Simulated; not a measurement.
Reactions of `[Cl][SnH2][GeH3]`.

Isolated molecules relaxed with PBE0-D4/def2-TZVP; ΔE leaves out vibrations. CBS: MP2 limit from def2 TZ/QZ plus the TZ coupled-cluster correction, frozen cores. def2 core potentials past Kr. For Ge, Sn outer-core shells are correlated without core-valence functions, which leaves a few kJ/mol of doubt a bond. Scalar relativity is left out up to krypton. Each species was taken in one conformer, which may not be the lowest.

(1) Order these by ΔE at CCSD(T)/CBS, lowest first. (Estimate.)
A. `[Cl][SnH2][GeH3]` + `[SiH3][GeH2][GeH2][GeH3]` → `[GeH3][GeH2][GeH2][GeH3]` + `[SiH3][SnH2][Cl]`
B. `[Cl][SnH2][GeH3]` + `CC1C=N1` → `[GeH3][CH]1C=N1` + `[CH3][SnH2][Cl]`
C. `[Cl][SnH2][GeH3]` + `CC(O)=S` → `CC(=S)[O][GeH3]` + `[Cl][SnH3]`
D. `[Cl][SnH2][GeH3]` + `N#CO[SiH3]` → `N#[C][SnH2][Cl]` + `[SiH3][O][GeH3]`
E. `[Cl][SnH2][GeH3]` + `FCS` → `FC[S][SnH2][Cl]` + GeH₄
F. `[Cl][SnH2][GeH3]` + `OB(O)O[Si](Cl)(Cl)Cl` → `[Cl][SnH2][Si](Cl)(Cl)Cl` + `OB(O)[O][GeH3]`
G. `[Cl][SnH2][GeH3]` + `CCO` → `CC[O][GeH3]` + `[Cl][SnH3]`

Largest T1 diagnostic: 0.017, for `CC(O)=S`.

## Answers

(1) D (-21.7 kcal/mol), E (-3.6 kcal/mol), A (+1.2 kcal/mol), G (+7.2 kcal/mol), B (+11.2 kcal/mol), C (+13.4 kcal/mol), F (+25.3 kcal/mol).

Wall-clock times of runs on species here: PBE0-D4/def2-TZVP vibrational analysis (18 runs), 15 s to 4.2 min each. They ran on 2 to 4 threads of Arm Neoverse V1 (where recorded), plus one NVIDIA H100 GPU for 2 of the runs. Some shared hosts and GPUs; development build.
